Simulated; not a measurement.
Values are calculated unless marked as measured or tabulated.
Removal energies from the hassium ion Hs3+, [Rn] 5f14 6d5, by Delta-SCF beside the eigenvalue of the level emptied. Level of theory: scalar-relativistic Kohn-Sham, PBE, spin-polarised, spherical densities, finite nucleus; Fermi nuclear charge, rms radius of each element as measured or else 0.836 A^(1/3) + 0.57 fm (a radial shooting solver on a logarithmic mesh with Libxc functionals). Open shells are filled with parallel spins first.

removed from,final configuration,Delta-SCF (eV),-eigenvalue (eV)
6d,[Rn] 5f14 6d4,39.640,33.912
5f,[Rn] 5f13 6d5,81.737,72.048
6p,[Hg] 5f14 6p5 6d5,81.737,74.829
6s,[Xe] 4f14 5d10 5f14 6s1 6p6 6d5,141.25,133.26

Cost: 5 timed runs behind this took 0.45 to 0.46 s of wall time each (median 0.46 s), on one thread (processor not recorded).
